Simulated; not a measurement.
Reading a saddle point

A first-order saddle point of CH9ClSi2, closed shell, PBE0-D4/def2-TZVP, with one imaginary mode of 751i cm⁻¹:

Si1  (-0.812, 0.209, -0.018)
Si2  (0.821, -1.479, 1.008)
H3  (-1.205, -1.171, -0.492)
H4  (-1.904, 0.626, 0.878)
C5  (-0.348, 1.162, -1.537)
H6  (0.532, 0.235, 1.043)
Cl7  (0.622, 1.961, 1.369)
H8  (1.964, -1.254, 1.926)
H9  (-0.220, -2.319, 1.642)
H10  (1.282, -2.019, -0.292)
H11  (-0.473, 2.231, -1.364)
H12  (-0.961, 0.833, -2.381)
H13  (0.701, 0.985, -1.781)
(Å)

Computed with an electronic-structure code (basis: def2-TZVPP and def2-QZVPP); correlated methods freeze the cores. Extrapolation: Hartree–Fock as exp(−7.88 √X), correlation as X^−2.97.

**Question.** Which contacts change along the imaginary mode, and what lies on either side? (A judgement: the text doesn't fix the answer.)

**Answer.** By the calculation: The step is CH₈Si₂ ([CH3][SiH2][SiH3]) + HCl → CH₅ClSi ([CH3][SiH2][Cl]) + SiH₄, with the molecules in contact on both sides. Shortening one way: Si1–Cl7, Si2–H6; lengthening the same way: Si1–Si2, H6–Cl7.
```tsv
pair	one side (Å)	saddle (Å)	other side (Å)
Si1–Cl7	4.09	2.66	2.06
Si2–H6	3.03	1.74	1.48
Si1–Si2	2.34	2.56	4.07
H6–Cl7	1.29	1.76	3.43
```

**Question.** Which side is lower, and how far does the saddle lie above each? (Judge from chemistry; the value comes from the calculation.)

**Answer.** The calculation gives: The side with Si1–Cl7, Si2–H6 short is lower by 100.6 kJ/mol; the saddle lies 251.9 kJ/mol above it and 151.3 kJ/mol above the other (CCSD(T) at an estimated basis limit (MP2 extrapolated from triple and quadruple zeta, plus CCSD(T) − MP2 in triple zeta); electronic energies).

No T1 diagnostic of these runs exceeds 0.013.

Labels in which every atom is bracketed show which atoms are joined, not bond orders.

For scale, one of the runs: CCSD(T)/def2-TZVPP, 283 basis functions, launched by `dft run in.yaml --threads 8 --pin off --events-out ev --progress --plain --max-ram 19148MiB`. Hardware: 8 CPU threads of an Intel Xeon Platinum 8259CL, shared host. Wall time 54 s; peak host memory 7.6 GiB.
